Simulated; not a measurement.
Cost and result for the atomization energy of `C1[O][GeH2][SiH2]1` (10 atoms, 10 bonds).

Z-matrix (Å, degrees):
```
C
Si 1 1.919
O 1 1.434 2 103.0
H 1 1.096 2 113.0 3 -118.9
H 1 1.096 2 113.0 3 118.9
Ge 2 2.370 1 74.1 3 0.5
H 2 1.488 1 116.4 3 115.4
H 2 1.488 1 116.3 3 -114.4
H 6 1.542 2 122.4 1 105.4
H 6 1.542 2 122.6 1 -106.0
```

Charge 0, multiplicity 1. Correlated methods include outer-core shells of Ge, which these sets cover unevenly. Scalar relativity is left out up to krypton. All single points use the PBE0-D4/def2-TZVP geometry. Program: an electronic-structure code. All runs use 4 threads of an Intel Xeon 6975P-C on a shared host. Times are those of one run each, without the atoms' runs, and a repeat can differ threefold. Electronic energies, without spin–orbit coupling; frozen cores. CCSD(T)/CBS adds CCSD(T) − MP2 in def2-TZVPP to the MP2 limit, and its time is that of the two runs behind it. T1 = 0.013. With those shells the extrapolation isn't a true limit. B3LYP takes the VWN-RPA correlation (the form of Gaussian; ORCA's B3LYP/G).

CCSD(T)/CBS is a level of theory with its own doubt, some kJ/mol a heavy atom from the limit and from the frozen cores, so smaller differences don't rank the functionals.

```
                             level  functions  wall time  atomization (kJ/mol)  difference from CCSD(T)/CBS  per bond
            LDA (SPW92)/def2-TZVPP        236     0.75 s                3715.8                        461.2      46.1
                PBE0-D4/def2-TZVPP        236      1.6 s                3226.0                        -28.6      -2.9
               BHLYP-D4/def2-TZVPP        236      1.8 s                3145.6                       -109.0     -10.9
r2SCAN-D4/def2-TZVPP (with forces)        236      2.1 s                3254.1                         -0.5      -0.1
             r2SCANh-D4/def2-TZVPP        236      2.5 s                3232.4                        -22.2      -2.2
 B3LYP-D4/def2-TZVPP (with forces)        236      2.5 s                3227.8                        -26.8      -2.7
                 B2PLYP/def2-TZVPP        236      2.8 s                3196.0                        -58.6      -5.9
                  CCSD(T)/def2-SVP        108      3.1 s                3029.3                       -225.3     -22.5
                ωB97X-V/def2-TZVPP        236      3.9 s                3271.2                         16.6       1.7
                 B97M-V/def2-TZVPP        236      4.1 s                3269.3                         14.7       1.5
                    MP2/def2-QZVPP        453       13 s                3243.7                        -10.9      -1.1
                CCSD(T)/def2-TZVPP        236       32 s                3172.9                        -81.7      -8.2
                 CCSD(T)/CBS(def2)          –       44 s                3254.6                          0.0       0.0
```

The D4 term adds +35.1 kJ/mol with B3LYP and +18.2 kJ/mol with PBE0; it sums over pairs of atoms, weighted by their polarisabilities, and B3LYP, whose exchange is more repulsive, gets the larger term. At CCSD(T), def2-SVP lies −225.3 kJ/mol from the extrapolated value and def2-TZVPP −81.8 kJ/mol: correlation converges slowly with the basis, and small sets miss more of it in the bonded molecule than in its fragments. From r2SCAN to r2SCAN0 (25 % exact exchange), in def2-TZVPP and without D4, the atomization energy moves by −52.9 kJ/mol: exact exchange takes away binding that semilocal exchange gives to molecules.

For some Ge, Se and Sn compounds the MP2-based and the directly extrapolated limit differ by 10 to 25 kJ/mol.
